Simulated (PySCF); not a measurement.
In(H)3(OH2) (H₅InO), SMILES O.[InH3] (of its parts, which are bonded in the computed structure), neutral, multiplicity 1.

Geometry optimised at r2SCAN-D4/def2-TZVP. The def2 effective core potentials stand for the cores of In; spin–orbit coupling is left out.

Calculation: TDDFT-LC-ωPBE/def2-SVPD (PySCF).

Vertical excitations.  State labels are in the subgroup Cs.

Computed lowest excited states:
```csv
state,symmetry,energy (eV),λ (nm),f,main pairs
S1,A',6.15,202,0.007,"HOMO→LUMO 67 %, HOMO→LUMO+1 19 %"
S2,A",6.15,202,0.010,"HOMO−1→LUMO 72 %, HOMO−1→LUMO+1 16 %"
S3,A",7.63,163,0.202,"HOMO−1→LUMO+1 70 %, HOMO−1→LUMO 15 %"
S4,A',7.66,162,0.223,"HOMO→LUMO+1 69 %, HOMO→LUMO 17 %"
S5,A",7.99,155,0.006,"HOMO−1→LUMO+3 44 %, HOMO→LUMO+4 35 %, HOMO→LUMO+5 10 %"
S6,A',8.38,148,0.112,"HOMO→LUMO+2 58 %, HOMO−2→LUMO 16 %"
S7,A",8.51,146,0.032,"HOMO−1→LUMO+2 68 %, HOMO−1→LUMO+3 13 %"
S8,A',8.79,141,0.132,"HOMO−2→LUMO 51 %, HOMO−1→LUMO+4 15 %, HOMO→LUMO+2 9 %, HOMO−3→LUMO 9 %"
S9,A',8.86,140,0.155,"HOMO→LUMO+3 77 %, HOMO−1→LUMO+4 13 %"
S10,A",8.89,139,0.701,"HOMO→LUMO+4 41 %, HOMO−1→LUMO+3 35 %, HOMO−1→LUMO+2 15 %"
T1,A',5.62,221,0,"HOMO→LUMO 59 %, HOMO→LUMO+1 19 %, HOMO→LUMO+2 12 %"
T2,A",5.62,221,0,"HOMO−1→LUMO 64 %, HOMO−1→LUMO+1 16 %, HOMO−1→LUMO+2 10 %"
T3,A',6.74,184,0,"HOMO→LUMO+2 27 %, HOMO→LUMO+1 20 %, HOMO→LUMO+9 14 %, HOMO→LUMO+10 11 %"
T4,A",6.81,182,0,"HOMO−1→LUMO+2 32 %, HOMO−1→LUMO+1 21 %, HOMO−1→LUMO+10 11 %, HOMO−1→LUMO+9 11 %"
```
Triplets are in the Tamm–Dancoff approximation, which puts them higher than full response would, so one can lie above its singlet here.
